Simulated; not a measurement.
Results at the PBE0-D4/def2-TZVP geometry: ideal-gas entropy at 298 K and 1 bar (rigid rotor, harmonic PBE0-D4/def2-TZVP) 365 J/(mol·K); HOMO energy (B3LYP/def2-TZVPP) -6.86 eV; size of the dipole moment (B3LYP/def2-TZVPP) 1.59 D.

Each molecule was computed in one conformer, which needn't be the lowest.

(1) Which molecule gave them?
A. `CO[SiH2]CCl`
B. `C[CH]([SiH3])[InH2]`
C. `[OH][Al]1[O][SiH2]1`
D. `[SiH3]C[CH2][InH2]`

Answers

(1) D. The others give `CO[SiH2]CCl`: 366, -7.58, 0.50; `C[CH]([SiH3])[InH2]`: 382, -6.95, 1.07; `[OH][Al]1[O][SiH2]1`: 315, -6.21, 2.71.

B3LYP here is the variant with VWN-RPA as its local correlation; programs differ in this.

Wall-clock times of runs on species here: PBE0-D4/def2-TZVP vibrational analysis (4 runs), 46 s to 4.1 min each. They ran on 2 to 4 threads of various Arm Neoverse and Intel Xeon processors. Shared hosts; development build.
